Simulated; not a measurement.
Results of a calculation; reference values are marked as such.
Species: Pr I. Configuration: [Xe] 4f3 6s1.75 6p0.25 (fractional occupations, a model configuration). Code: a radial shooting solver on a logarithmic mesh with Libxc functionals. Model: Dirac Kohn-Sham, PBE, spin-unpolarised, spherical densities, point nucleus; open shells fill j = l - 1/2 first.

Spin-orbit splittings of the eigenvalues, e(l+1/2) - e(l-1/2), with zeta = 2 splitting/(2l+1) and mean radii in bohr:

shell	occ.	splitting (eV)	zeta (eV)	<r> j=l-1/2	<r> j=l+1/2
2p	6	482.3	321.5	0.08605	0.09236
3p	6	95.55	63.70	0.2617	0.2740
3d	10	20.59	8.237	0.2452	0.2491
4p	6	20.55	13.70	0.6403	0.6682
4d	10	3.605	1.442	0.7217	0.7318
4f	3	0.3382	0.09662	1.198	1.228
5p	6	2.779	1.852	1.707	1.796
6p	0.25	0.1646	0.1097	5.939	6.243

The calculation behind this took 0.17 s of wall time on one thread (processor not recorded).
